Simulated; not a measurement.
Results of a calculation; reference values are marked as such.
All-electron atom: the radium ion Ra72+ in [Ne] 3s2 3p4.

Level of theory: scalar-relativistic Kohn-Sham, PBEsol, spin-polarised, spherical densities, finite nucleus; open shells are filled with parallel spins first (spin-orbit coupling, left out, can overturn this in heavy ions); Fermi nuclear charge, rms radius 5.7211 fm (a radial shooting solver on a logarithmic mesh with Libxc functionals).

Energy parts (eV):
total: -503893.95
kinetic: 604669.82
electron-nucleus: -1146569.77
Hartree: 43519.53
exchange-correlation: -5513.54

Orbitals (lengths in bohr, moments of r in powers of bohr; <r^-3> diverges for s and p1/2):
\begin{tabular}{lrrrrrr}
orbital & occ. & eigenvalue (eV) & <r^2> & <r^-3> & <1/r> & <r> \\ \hline
1s up & 1 & -110440.1 & 0.0002963 & - & 113.5 & 0.01457 \\
1s down & 1 & -110430.4 & 0.0002963 & - & 113.5 & 0.01456 \\
2s up & 1 & -25261.94 & 0.004368 & - & 26.97 & 0.06067 \\
2s down & 1 & -25254.90 & 0.004367 & - & 26.97 & 0.06066 \\
2p up & 3 & -22291.37 & 0.003794 & 40230 & 23.04 & 0.05573 \\
2p down & 3 & -22281.72 & 0.003792 & 40220 & 23.04 & 0.05572 \\
3s up & 1 & -10075.44 & 0.02497 & - & 10.72 & 0.1479 \\
3s down & 1 & -10049.38 & 0.02500 & - & 10.71 & 0.1479 \\
3p up & 3 & -9216.082 & 0.02539 & 11370 & 9.597 & 0.1481 \\
3p down & 1 & -9190.134 & 0.02542 & 11360 & 9.592 & 0.1482 \\
\end{tabular}

The highest occupied level is 3p down at -9190.1 eV. The spin density at the nucleus is -154.3 e/bohr^3 (1s -264.7, 2s 24.9, 3s 85.4). For comparison, the ionisation energy in NIST's Atomic Spectra Database is 9040 eV (theoretical). In exact Kohn-Sham theory the highest level is minus the ionisation energy, but local and semilocal functionals leave it too shallow, through self-interaction and a potential that decays too fast; potentials with the right tail come closer. The density falls to 0.001 e/bohr^3 at r = 0.47 bohr.

Cost: the run behind this took 0.12 s on one thread (processor not recorded).
